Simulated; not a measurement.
The californium ion Cf53+, 45 electrons, occupied as [Kr] 4d9 (the NIST ground configuration). Calculated with a radial shooting solver on a logarithmic mesh with Libxc functionals: Dirac Kohn-Sham, BLYP, spin-unpolarised, spherical densities, finite nucleus; open shells fill j = l - 1/2 first; Fermi nuclear charge, rms radius 5.84 fm (estimated from 0.836 A^(1/3) + 0.57 fm).

Radial electron density D(r) = 4 pi r^2 rho(r):

```
   r/bohr * D(r) (the largest magnitude, 193, reaches the edge; | marks zero)
 0.001247 |           *
 0.001406 |             *
 0.001598 |               *
 0.001816 |                 *
 0.002064 |                    *
 0.002346 |                       *
 0.002645 |                         *
 0.003006 |                            *
 0.003417 |                                *
 0.003883 |                                   *
 0.004378 |                                     *
 0.004976 |                                        *
 0.005656 |                                          *
 0.006428 |                                           *
 0.007306 |                                            *
 0.008237 |                                            *
 0.009362 |                                           *
  0.01064 |                                          *
  0.01209 |                                         *
  0.01374 |                                       *
   0.0155 |                                      *
  0.01761 |                                      *
  0.02002 |                                        *
  0.02275 |                                          *
  0.02586 |                                              *
  0.02916 |                                                 *
  0.03314 |                                                     *
  0.03766 |                                                      *
   0.0428 |                                                     *
  0.04865 |                                                  *
  0.05485 |                                               *
  0.06234 |                                            *
  0.07085 |                                            *
  0.08053 |                                              *
  0.09153 |                                                 *
   0.1032 |                                                   *
   0.1173 |                                                 *
   0.1333 |                                          *
   0.1515 |                                 *
   0.1722 |                         *
   0.1942 |                      *
   0.2207 |                      *
   0.2508 |                        *
    0.285 |                       *
   0.3214 |                   *
   0.3653 |             *
   0.4151 |       *
   0.4718 |  *
   0.5363 |*
   0.6046 *
   0.6872 *
    0.781 *
   0.8877 *
    1.009 *
```

D(r) has 4 maxima, at r = 0.00779, 0.0383, 0.104, 0.263 bohr, and minima at 0.0165, 0.0681, 0.204 bohr, inside which lie 2.11, 10.92, 29.22 electrons.

The calculation behind this took 0.1 s (wall time) on one thread (processor not recorded).
